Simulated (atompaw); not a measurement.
Cutoff test, Mg (Z = 12), PAW (atompaw)

```
Element                 : magnesium (Mg)
Generator               : atompaw 4.2.0.5
Type                    : PAW
Functional              : PBE
Relativity              : non-relativistic
Frozen core             : [Ne]
Valence charge          : 2
Reference configuration : 3s1 3p0 (charge +1)
Partial waves           : 3s (bound); 3s channel at 0.4 Ry; 3p (bound, empty); 3p channel at 1.65 Ry
Local potential         : troulliermartins scheme with l = 2 at 0.5 Ry, radius 1.85 bohr
Core correction         : smooth core density matched at 2.10 bohr
Augmentation charge     : sinc compensation charge, radius 2.75 bohr; PAW radius 2.85 bohr; waves and projectors: bloechl
```

The pseudo-atom Hamiltonian at the reference potential is diagonalised in spherical Bessel functions j_l(qr) that vanish at 20 bohr, with q² up to the cutoff. All-electron valence levels (Ry): 3s -0.8350, 3p -0.5184.

Problem. How do the lowest levels (Ry) of each channel move with the cutoff, and are there ghosts?

Solution.

```
cutoff (Ry)     s #1     s #2     p #1     p #2     d #1     f #1  Σ f·Δε (mRy)
          8  -0.8054  -0.2373  -0.5073  -0.1582  -0.2067  -0.0567          29.6
         10  -0.8174  -0.2394  -0.5098  -0.1588  -0.2072  -0.0567          17.6
         12  -0.8261  -0.2411  -0.5126  -0.1595  -0.2076  -0.0567           8.9
         15  -0.8312  -0.2422  -0.5158  -0.1603  -0.2079  -0.0567           3.8
         18  -0.8340  -0.2428  -0.5171  -0.1607  -0.2083  -0.0567           1.0
         21  -0.8344  -0.2428  -0.5178  -0.1609  -0.2084  -0.0567           0.6
         25  -0.8345  -0.2428  -0.5182  -0.1610  -0.2085  -0.0567           0.5
        400  -0.8350  -0.2430  -0.5184  -0.1611  -0.2086  -0.0567           0.0
```

Result: no extra level below or beside the all-electron valence levels (s, p, d, f tested); 10 mRy is reached at 12 Ry and 1 mRy at 18 Ry.

Run time: the atompaw run behind this took 0.22 s of wall time on one thread (processor not recorded).
